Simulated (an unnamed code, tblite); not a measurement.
Cost and result up the ladder for Si(NH2)4 (SiN₄H₈) (13 atoms). The state is a singlet with charge 0. Geometry: r2SCAN-D4/def2-SVP.

| atom | x (Å) | y (Å) | z (Å) |
| --- | --- | --- | --- |
| Si1 | 0.0000 | 0.0000 | 0.0000 |
| N2 | 1.1487 | -0.8571 | 0.9761 |
| H3 | 1.3768 | -1.8162 | 0.7334 |
| H4 | 1.1141 | -0.7436 | 1.9843 |
| N5 | 0.5170 | -0.3872 | -1.6092 |
| H6 | 1.5069 | -0.3397 | -1.8295 |
| H7 | -0.0387 | -0.0604 | -2.3934 |
| N8 | 0.0330 | 1.5883 | 0.6951 |
| H9 | 0.9317 | 2.0091 | 0.9096 |
| H10 | -0.6135 | 2.2885 | 0.3453 |
| N11 | -1.6984 | -0.3438 | -0.0617 |
| H12 | -2.0078 | -1.2055 | -0.5004 |
| H13 | -2.2698 | -0.1324 | 0.7504 |

The unnamed code on 4 threads of Intel Xeon on a shared host; xTB runs through tblite. Times are rough, summed over both states, and most runs start from the orbitals of an earlier one. PBE0-D4/def2-TZVP serves as the yardstick here, not as an exact answer. The other state is a doublet.

The xTB rows come from tblite. HOMO above LUMO, or a gap near zero within one spin, warns that the state may not be the lowest or that an electron is smeared out.

Raw xTB energies of ions are shifted by several eV.

```
                level  functions  vertical IE (eV)  difference from PBE0-D4/def2-TZVP (eV)                                     remarks
    PBE0-D4/def2-TZVP        209              8.71                                    0.00                                           –
             GFN1-xTB         41             13.02                                    4.30                                           –
     PBE-D4/def2-TZVP        209              8.17                                   -0.55  gap within one spin near zero (+1 doublet)
LDA (SPW92)/def2-TZVP        209              8.34                                   -0.37  gap within one spin near zero (+1 doublet)
             GFN2-xTB         33             12.63                                    3.92                                           –
```

Problem. Estimate how long each takes.

Solution. LDA (SPW92)/def2-TZVP 8.5 s; PBE-D4/def2-TZVP 15 s; PBE0-D4/def2-TZVP 22 s. On shared hardware such times vary by a factor of up to 3.
